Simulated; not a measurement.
Dy2+, configuration [Kr] 4d10 4f10 5p6 5f2 (not the ground configuration).

Method: scalar-relativistic Kohn-Sham, LDA (Slater exchange, Perdew-Wang correlation), spin-polarised, spherical densities, finite nucleus; open shells are filled with parallel spins first (spin-orbit coupling, left out, can overturn this in heavy ions); Fermi nuclear charge, rms radius 5.2218 fm; computed with a radial shooting solver on a logarithmic mesh with Libxc functionals.

Energy parts (eV):
part                      energy
total                 -330424.67
kinetic                356319.60
electron-nucleus      -806789.09
Hartree                126957.55
exchange-correlation    -6912.73

Orbitals (lengths in bohr, moments of r in powers of bohr; r(max) is where P^2 peaks):
| orbital | occ. | eigenvalue (eV) | r(max) |
|---|---|---|---|
| 1s up | 1 | -53635.16 | 0.01339 |
| 1s down | 1 | -53635.17 | 0.01339 |
| 2s up | 1 | -8960.264 | 0.07610 |
| 2s down | 1 | -8960.198 | 0.07610 |
| 2p up | 3 | -7958.788 | 0.06169 |
| 2p down | 3 | -7958.741 | 0.06169 |
| 3s up | 1 | -2019.174 | 0.2157 |
| 3s down | 1 | -2017.508 | 0.2156 |
| 3p up | 3 | -1711.598 | 0.2118 |
| 3p down | 3 | -1709.944 | 0.2118 |
| 3d up | 5 | -1314.758 | 0.1728 |
| 3d down | 5 | -1313.469 | 0.1728 |
| 4s up | 1 | -426.1961 | 0.4943 |
| 4s down | 1 | -422.6853 | 0.4943 |
| 4p up | 3 | -324.9395 | 0.5164 |
| 4p down | 3 | -321.4762 | 0.5163 |
| 4d up | 5 | -186.8830 | 0.5350 |
| 4d down | 5 | -183.4952 | 0.5350 |
| 4f up | 7 | -36.6408 | 0.5379 |
| 4f down | 3 | -33.6045 | 0.5397 |
| 5p up | 3 | -55.6808 | 1.287 |
| 5p down | 3 | -54.2087 | 1.296 |
| 5f up | 2 | -7.7575 | 4.073 |
| 5f down | 0 | -6.5835 | 4.198 |

The highest occupied level is 5f up at -7.757 eV. Summed over all electrons, <r^2> = 79.20 bohr^2, which gives a Langevin (diamagnetic) susceptibility term of -62.7 x 10^-6 cm^3/mol.

The run behind this needed 0.3 s on one thread (processor not recorded).
